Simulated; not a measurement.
Values are calculated unless marked as measured or tabulated.
Rb IV, 34 electrons, occupied as [Ar] 3d9.75 4s2 4p4.25 (fractional occupations, a model configuration).

Code: a radial shooting solver on a logarithmic mesh with Libxc functionals. Model: Dirac Kohn-Sham, BLYP, spin-unpolarised, spherical densities, point nucleus; open shells fill j = l - 1/2 first.

Energy parts (eV):
total: -81047.763
kinetic: 83367.469
electron-nucleus: -194402.266
Hartree: 32708.958
exchange-correlation: -2721.924

Orbitals (lengths in bohr, moments of r in powers of bohr; <r^-3> diverges for s and p1/2; r(max) is where P^2 peaks):
\begin{tabular}{lrrrrrr}
orbital & occ. & eigenvalue (eV) & r(max) & <1/r> & <r> & <r^-3> \\ \hline
1s1/2 & 2 & -15072.18 & 0.02628 & 37.88 & 0.04029 & - \\
2s1/2 & 2 & -2048.388 & 0.1497 & 8.503 & 0.1775 & - \\
2p1/2 & 2 & -1861.983 & 0.1173 & 8.474 & 0.1522 & - \\
2p3/2 & 4 & -1801.151 & 0.1207 & 8.162 & 0.1563 & 1567 \\
3s1/2 & 2 & -336.7062 & 0.4505 & 2.831 & 0.5093 & - \\
3p1/2 & 2 & -269.9283 & 0.4398 & 2.720 & 0.5100 & - \\
3p3/2 & 4 & -260.7185 & 0.4486 & 2.646 & 0.5203 & 239.6 \\
3d3/2 & 4 & -143.8566 & 0.3898 & 2.418 & 0.5184 & 32.19 \\
3d5/2 & 5.75 & -142.2813 & 0.3924 & 2.398 & 0.5221 & 31.02 \\
4s1/2 & 2 & -64.6939 & 1.226 & 0.9753 & 1.380 & - \\
4p1/2 & 2 & -47.9544 & 1.341 & 0.8620 & 1.542 & - \\
4p3/2 & 2.25 & -46.8418 & 1.365 & 0.8441 & 1.570 & 29.10 \\
\end{tabular}

The highest occupied level is 4p3/2 at -46.842 eV. The density falls to 0.001 e/bohr^3 at r = 3.22 bohr. Summed over all electrons, <r^2> = 22.03 bohr^2, which gives a Langevin (diamagnetic) susceptibility term of -17.5 x 10^-6 cm^3/mol.

Time and hardware: the run behind this took 0.1 s of wall time on one thread of Arm Neoverse V2. The host was shared with other jobs.
